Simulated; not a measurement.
Values are calculated unless marked as measured or tabulated.
Species: Po LXXIV. Configuration: [Ne] 3s1 (the NIST ground configuration).

Level of theory: scalar-relativistic Kohn-Sham, r2SCAN, spin-polarised, spherical densities, finite nucleus; open shells are filled with parallel spins first (spin-orbit coupling, left out, can overturn this in heavy ions); meta-GGA in the generalised Kohn-Sham scheme; Fermi nuclear charge, rms radius 5.5628 fm (a radial shooting solver on a logarithmic mesh with Libxc functionals).

Energy parts (eV):
| part | energy |
|---|---|
| total | -409388.55 |
| kinetic | 486005.87 |
| electron-nucleus | -918678.17 |
| Hartree | 27809.78 |
| exchange-correlation | -4526.04 |

Orbitals (lengths in bohr, moments of r in powers of bohr):
orbital  occ.  eigenvalue (eV)  <1/r>      <r>
1s up       1        -100288.4  105.3  0.01553
1s down     1        -100282.9  105.2  0.01553
2s up       1        -23458.77  25.11  0.06447
2s down     1        -23453.72  25.11  0.06447
2p up       3        -21023.55  21.85  0.05862
2p down     3        -21017.92  21.85  0.05860
3s up       1        -9677.994  10.16   0.1550
3s down     0        -9599.956  10.18   0.1551

The highest occupied level is 3s up at -9678.0 eV. The spin density at the nucleus is 59808 e/bohr^3 (1s 267, 2s 87, 3s 59454). Summed over all electrons, <r^2> = 0.06306 bohr^2, which gives a Langevin (diamagnetic) susceptibility term of -0.0499 x 10^-6 cm^3/mol.

Cost: the calculation behind this needed 0.08 s of wall time on one thread (processor not recorded).
